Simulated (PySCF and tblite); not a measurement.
The numbers below are computed, except where a source is named.
5 regioisomers of C₉H₁₂N₂Si:

| isomer | SMILES |
| --- | --- |
| A | [CH:1]#[C:2][c:3]1[cH:4][cH:5][n:6][c:7]([Si:8]([CH3:9])([CH3:10])[CH3:11])[n:12]1 |
| B | [CH:1]#[C:2][c:3]1[cH:4][n:5][c:6]([Si:7]([CH3:8])([CH3:9])[CH3:10])[n:11][cH:12]1 |
| C | [CH:1]#[C:2][c:3]1[n:4][cH:5][cH:6][c:7]([Si:8]([CH3:9])([CH3:10])[CH3:11])[n:12]1 |
| D | [CH:1]#[C:2][c:3]1[cH:4][n:5][cH:6][n:7][c:8]1[Si:9]([CH3:10])([CH3:11])[CH3:12] |
| E | [CH:1]#[C:2][c:3]1[n:4][cH:5][c:6]([Si:7]([CH3:8])([CH3:9])[CH3:10])[cH:11][n:12]1 |

Protocol: conformer search, at most 3 conformers an isomer, GFN2-xTB geometries, energies PBE0/6-31G* (D3(BJ) added where defined), weights at 298.15 K with GFN2-xTB thermal terms. Programs: PySCF with density fitting and tblite.

Task: Rank the isomers by free energy at 298.15 K.

Result: 
| isomer | ΔG (kcal/mol) | ΔE, lowest conformer | conformers | largest weight % | rms dipole (D) |
| --- | --- | --- | --- | --- | --- |
| D | 0.0 | 0.0 | 1 | 100 | 2.23 |
| B | 0.5 | 1.5 | 1 | 100 | 1.30 |
| A | 1.3 | 3.0 | 3 | 49 | 1.75 |
| E | 1.8 | 1.8 | 1 | 100 | 2.75 |
| C | 2.8 | 3.3 | 2 | 77 | 2.30 |

At least one structure keeps an imaginary mode at the tight-binding level. The search found a single conformer for at least one isomer; other rotamers may be missing.

Run time: the calculation behind this (24 atoms in its input) took 9.9 min (wall time) on one thread of Arm Neoverse V1, with a peak memory of 1.1 GiB. The host was shared, so the time is rough.
